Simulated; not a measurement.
The mean radii <r> (bohr) of the occupied orbitals of an atom or ion are listed with their occupations. Calculated with a radial shooting solver on a logarithmic mesh with Libxc functionals: scalar-relativistic Kohn-Sham, r2SCAN, spin-polarised, spherical densities, finite nucleus; meta-GGA in the generalised Kohn-Sham scheme; Fermi nuclear charge, rms radius of each element as measured or else 0.836 A^(1/3) + 0.57 fm.

orbital  occ.      <r>
1s          2  0.01479
2s          2  0.06133
2p          6  0.05612

Name the element and its charge. Open shells, if any, are filled with parallel spins first.

Answer. Z = 87, francium, charge +77: Fr77+ in [Ne]. The 1s radius gives Z: for a bare nucleus <r> = (2 gamma + 1)/(2Z) with gamma = sqrt(1 - (Z/c)^2), 0.01463 bohr for Z = 87, and screening makes it slightly larger (0.01479 here). The occupations add up to 10, and the charge is Z minus that.

Run time: the run behind this needed 0.08 s (wall time) on one thread (processor not recorded).
